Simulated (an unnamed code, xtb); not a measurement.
**Isomers of C5H12OSi in order of energy**

5 gas-phase structures of C5H12OSi, from a drawn sample of its isomers (lower ones may exist). Each was relaxed with GFN2-xTB; where two conformers were screened, the lower at r2SCAN-D4/def2-SVP is listed:

A. `C/C=C\CO[SiH2]C`, a singlet
B. `C[C@@H]1CCC[SiH2]O1`, a singlet
C. `C=CC[C@H](C)O[SiH3]`, a singlet
D. `CC/C(C)=C/O[SiH3]`, a singlet
E. `C/C=C(\C)CO[SiH3]`, a singlet

Q: Which do you expect lowest at r2SCAN-D4/def2-SVP, and how would the others follow?

A: Calculated order at r2SCAN-D4/def2-SVP: B (0.000), A (1.027), D (1.156), E (1.319), C (1.396) eV.

Energies above the lowest of each column, in eV; the last columns are at B3LYP/def2-SVP geometries and were run for some of them only (a dash: not run or not comparable):

| structure | GFN2-xTB | HF/STO-3G | r2SCAN-D4/def2-SVP | B3LYP/def2-SVP | CCSD(T)/def2-SVP + ΔMP2/def2-TZVPP |
| --- | --- | --- | --- | --- | --- |
| B | 0.000 | 0.000 | 0.000 | 0.000 | 0.000 |
| A | 1.288 | 2.089 | 1.027 | 0.780 | 0.903 |
| D | 0.636 | 2.184 | 1.156 | 0.919 | 1.110 |
| E | 0.854 | 2.457 | 1.319 | – | – |
| C | 0.936 | 2.637 | 1.396 | – | – |

Every level run on B puts it lowest or level with the lowest. Flexible structures stand in one conformer each, not always the lowest. Frequencies (GFN2-xTB) were run for A, B, D alone. The ΔMP2 step shifts differences by up to 0.152 eV, which makes them less sure. ΔMP2 is the change of the MP2 energy from the smaller to the larger basis.

Over these structures GFN2-xTB departs from r2SCAN-D4/def2-SVP by 0.293 eV on average once a common shift is removed. The r2SCAN-D4/def2-SVP energy: about 2.3 s on a shared host (unnamed code, xtb 6.7.1).

Hardware used for the timed runs behind this: 4 threads of Arm Neoverse V1. The machines were shared with other jobs. The unnamed code was a development build.
